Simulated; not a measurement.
Reactions of `CN[SiH2][SiH2]N`.

Calculated with an electronic-structure code (gas phase, PBE0-D4/def2-TZVP geometries, no zero-point term in ΔE). CCSD(T)/CBS is the MP2 limit (def2-TZVPP, def2-QZVPP) plus CCSD(T) − MP2 in def2-TZVPP, frozen cores. This one scheme is used for every species. Functionals use def2-TZVPP. Triplets are unrestricted, without spin–orbit coupling. Elements past krypton have def2 core potentials. For Ge, I, Se outer-core shells are correlated without core-valence functions, which leaves a few kJ/mol of doubt a bond. Scalar relativity is left out up to krypton. Each species was taken in one conformer, which may not be the lowest.

| reaction | CCSD(T)/CBS(def2) (kJ/mol) |
| --- | --- |
| `CN[SiH2][SiH2]N` → `CN[SiH3]` + `N[SiH]` | 145 |
| `CN[SiH2][SiH2]N` + NH₃ → `N[SiH2][SiH2]N` + CH₃NH₂ | 3 |
| `CN[SiH2][SiH2]N` + HI → `N[SiH2]I` + `CN[SiH3]` | -111 |
| `CN[SiH2][SiH2]N` + `[SiH3]S` → `N[SiH2]S[SiH3]` + `CN[SiH3]` | ? |
| `CN[SiH2][SiH2]N` + HCl → `N[SiH2][SiH2]Cl` + CH₃NH₂ | -54 |
| `CN[SiH2][SiH2]N` → `[CH2]` (triplet) + `N[SiH2][SiH2]N` | 394 |
| `CN[SiH2][SiH2]N` + H–F → `N[SiH2][SiH2]F` + CH₃NH₂ | ? |
| `CN[SiH2][SiH2]N` + `N[SiH](S)Cl` → `N[SiH2]S[SiH](N)Cl` + `CN[SiH3]` | -89 |
| `CN[SiH2][SiH2]N` + `[OH][GeH2][SH]` → `C[S][GeH2][OH]` + `N[SiH2][SiH2]N` | ? |
| `CN[SiH2][SiH2]N` + H₂Se → `N[SiH2][SiH2][SeH]` + CH₃NH₂ | -30 |

Task: Fill in the missing values. (Estimate.)

Result: the program gave: `CN[SiH2][SiH2]N` + `[SiH3]S` → `N[SiH2]S[SiH3]` + `CN[SiH3]`: -85.0 kJ/mol; `CN[SiH2][SiH2]N` + H–F → `N[SiH2][SiH2]F` + CH₃NH₂: -77.5 kJ/mol; `CN[SiH2][SiH2]N` + `[OH][GeH2][SH]` → `C[S][GeH2][OH]` + `N[SiH2][SiH2]N`: -24.7 kJ/mol.

Largest T1 diagnostic: 0.015, for `N[SiH]`.

Wall times of runs on species here (2 to 15 atoms): PBE0-D4/def2-TZVPP single point (21 runs), 0.15 to 12 s each on 2 to 4 threads, plus one NVIDIA H100 GPU for 2 of the runs; CCSD(T)/def2-TZVPP single point (21 runs), 0.25 s to 7.2 min each on 2 to 4 threads, plus one NVIDIA H100 GPU for 2 of the runs. They ran on various AMD EPYC, Arm Neoverse and Intel Xeon processors (where recorded). Some hosts and some GPUs were shared, so the times are rough. The program was a development build.
